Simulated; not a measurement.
Cartesian coordinates in Å:
```
C -1.021 -0.100 -0.608
C 0.017 -0.350 0.472
F 0.421 -1.659 0.413
C 1.159 0.595 0.358
Se 2.829 0.198 0.039
H -1.860 -0.782 -0.471
H -1.391 0.926 -0.558
H -0.579 -0.269 -1.591
H -0.439 -0.194 1.463
H 0.864 1.637 0.484
```

Charge 0, multiplicity 1.

(1) List the PBE0/def2-TZVPP orbital energies in eV (the Gaussian-basis code of the program). (An estimate is asked.)

Results:

(1) The program gave: Occupied: -12361.33, -1584.14, -1421.17, -1421.15, -1421.07, -673.86, -280.99, -280.32, -278.62, -214.56, -158.15, -158.10, -157.82, -58.21, -58.18, -57.95, -57.91, -57.85, -33.78, -23.10, -20.98, -18.47, -16.32, -14.82, -13.82, -13.37, -11.83, -11.63, -10.85, -10.25, -9.91, -8.19, -6.31. Lowest empty: -2.56, 1.03, 1.64, 2.14, 2.36, 3.08, 3.15, 3.61.
